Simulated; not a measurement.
Reactions of `OC(Cl)=[CH][GaH2]`.

Calculated with an electronic-structure code (gas phase, PBE0-D4/def2-TZVP geometries, no zero-point term in ΔE). CCSD(T)/CBS adds triple-zeta CCSD(T) − MP2 to the extrapolated MP2 energy (def2 sets, frozen cores). This one scheme is used for every species. Double bonds are as drawn, so ΔE can hold a change between cis and trans. DFT in def2-TZVPP. Elements past krypton have def2 core potentials. For Ga, Sb outer-core shells are correlated without core-valence functions, which leaves a few kJ/mol of doubt a bond. Scalar relativity is left out up to krypton. Each species was taken in one conformer, which may not be the lowest.

| reaction | PBE-D4 (kcal/mol) | CCSD/CBS(def2) (kcal/mol) | B2PLYP (kcal/mol) | CCSD(T)/CBS(def2) (kcal/mol) |
| --- | --- | --- | --- | --- |
| `O/C(Cl)=[CH]/[GaH2]` + CH₄ → `C/C=C(\O)Cl` + `[GaH3]` | 14.6 | 14.3 | 14.4 | 15.1 |
| `O/C(Cl)=[CH]/[GaH2]` + `[OH][SbH2]` → `[GaH2][O][SbH2]` + `C=C(O)Cl` | -12.3 | -14.4 | -15.5 | -13.9 |
| `O/C(Cl)=[CH]/[GaH2]` + `O[SiH3]` → `[SiH3][O][GaH2]` + `C=C(O)Cl` | -13.6 | -16.0 | -17.0 | -15.2 |
| `O/C(Cl)=[CH]/[GaH2]` + `PP` → `P[PH][GaH2]` + `C=C(O)Cl` | -9.0 | -7.1 | -6.2 | -7.7 |
| `O/C(Cl)=[CH]/[GaH2]` + `[CH3][AlH2]` → `[AlH2][CH2][GaH2]` + `C=C(O)Cl` | 2.3 | 0.9 | 1.8 | 1.2 |
| `O/C(Cl)=[CH]/[GaH2]` + `CNC` → `C[N](C)[GaH2]` + `C=C(O)Cl` | -8.4 | -9.1 | -9.3 | -9.3 |

Largest T1 diagnostic: 0.016, for `[GaH2][O][SbH2]`.

Wall times of runs on species here (4 to 12 atoms): PBE-D4/def2-TZVPP single point (15 runs), 0.3 to 3.1 s each; PBE0-D4/def2-TZVPP single point (15 runs), 0.25 to 3.8 s each; CCSD(T)/def2-TZVPP single point (15 runs), 0.55 s to 3.2 min each; PBE0-D4/def2-TZVP vibrational analysis (14 runs), 1.7 s to 2.8 min each. They ran on 2 to 4 threads of various Arm Neoverse and Intel Xeon processors (where recorded). Some hosts were shared, and the program was a development build.
